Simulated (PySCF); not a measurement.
Al(H)(Cl)2(HOMe) (CH5AlCl2O), SMILES CO.[Cl][AlH][Cl] (of its parts, which are bonded in the computed structure), neutral, multiplicity 1. Atoms are numbered in the order given.

```xyz
10

Al     0.5510    -0.5801    -0.1137
H      1.5154    -1.4218    -1.0211
Cl     1.3618     0.4545     1.5902
Cl    -1.4518    -1.2909     0.1341
C     -0.9238     1.3751    -1.9184
O      0.2018     1.1042    -1.0581
H     -1.8614     1.3430    -1.3465
H     -0.9360     0.5871    -2.6806
H     -0.7799     2.3516    -2.4002
H      0.3567     1.8155    -0.4114
```
Charge 0, spin multiplicity 1.

Geometry optimised at B3LYP-D3(BJ)/def2-SVP. The structure was generated by enumeration; whether it is a known compound was not checked.

The numbers are results of PBE/def2-TZVP (PySCF), not measurements.

Atomic charges (e):

| atom | IAO | meta-Löwdin |
|---|---|---|
| Al1 | (withheld) | 0.67 |
| H2 | -0.22 | -0.15 |
| Cl3 | -0.40 | -0.38 |
| Cl4 | -0.40 | -0.37 |
| C5 | (withheld) | -0.14 |
| O6 | -0.46 | -0.42 |
| H7 | 0.17 | 0.14 |
| H8 | 0.18 | 0.15 |
| H9 | 0.17 | 0.13 |
| H10 | (withheld) | 0.37 |

### Question
Some entries are withheld; supply them. (Estimate from the structure and the level; the computed values follow.)

### Answer

- Al1, IAO: 0.80
- C5, IAO: -0.23
- H10, IAO: 0.39
